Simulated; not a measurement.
Reactions of C₂H₅FS (`CSCF`).

Calculated with an electronic-structure code (gas phase, PBE0-D4/def2-TZVP geometries, no zero-point term in ΔE). CCSD(T)/CBS adds triple-zeta CCSD(T) − MP2 to the extrapolated MP2 energy (def2 sets, frozen cores). This one scheme is used for every species. DFT in def2-TZVPP. B3LYP here is the variant with VWN-RPA as its local correlation; programs differ in this. def2 core potentials past Kr. For Ge, Se, Sn outer-core shells are correlated without core-valence functions, which leaves a few kJ/mol of doubt a bond. Scalar relativity is left out up to krypton. One conformer a species, not always the lowest. Close contacts that the SMILES don't draw, and that count in the energies: Al···F 2.01 Å in `FC[Se][AlH2]`.

| reaction | CCSD(T)/CBS(def2) (kcal/mol) |
| --- | --- |
| `CSCF` + `[NH2][Sn][SH]` → `C[S][Sn][NH2]` + `FCS` | 4.9 |
| `CSCF` + H₂O → `CSCO` + H–F | -1.3 |
| `CSCF` + `[OH][GeH]` → `C[O][GeH]` + `FCS` | ? |
| `CSCF` + `[AlH2][SeH]` → `FC[Se][AlH2]` + CH₃SH | 2.6 |
| `CSCF` + `CC(O)F` → `CC(F)OCF` + CH₃SH | 2.2 |

Problem. Fill in the missing values. (An estimate is asked.)

Solution. The program gave: `CSCF` + `[OH][GeH]` → `C[O][GeH]` + `FCS`: +12.3 kcal/mol.

Largest T1 diagnostic: 0.016, for `[NH2][Sn][SH]`.

Wall-clock times of runs on species here (2 to 12 atoms): PBE0-D4/def2-TZVPP single point (14 runs), 0.15 to 10 s each; PBE0-D4/def2-TZVP vibrational analysis (13 runs), 0.8 s to 3.9 min each. They ran on 2 to 4 threads of various AMD EPYC, Arm Neoverse and Intel Xeon processors (where recorded). Some hosts were shared, so the times are rough. The program was a development build.
